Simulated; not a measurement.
Charge is removed step by step from the 6s1/2 level of the nobelium ion No2+, starting from [Rn] 5f14. Calculated with a radial shooting solver on a logarithmic mesh with Libxc functionals: Dirac Kohn-Sham, PBE, spin-unpolarised, spherical densities, point nucleus.

removed (e)  E - E(0) (eV)  eigenvalue (eV)  E minus straight line (eV)
0                    0.000          -78.765                       0.000
0.1                  7.948          -80.198                      -0.661
0.2                 16.040          -81.642                      -1.178
0.3                 24.277          -83.099                      -1.550
0.4                 32.660          -84.567                      -1.776
0.5                 41.191          -86.046                      -1.854
0.6                 49.870          -87.535                      -1.784
0.7                 58.698          -89.035                      -1.565
0.8                 67.677          -90.544                      -1.195
0.9                 76.807          -92.062                      -0.674
1                   86.090          -93.590                       0.000

Removing the whole electron costs 86.090 eV by Delta-SCF, against 78.765 eV from minus the eigenvalue at the starting occupation. Slater's transition state (half an electron removed) gives 86.046 eV. Integrating minus the eigenvalue over the occupation (Janak's theorem) gives 86.090 eV. The mean slope of the eigenvalue, de/dn, is 14.8 eV per electron.

Timing: 11 timed runs behind this took 0.23 to 0.24 s of wall time each (median 0.24 s), on one thread (processor not recorded).
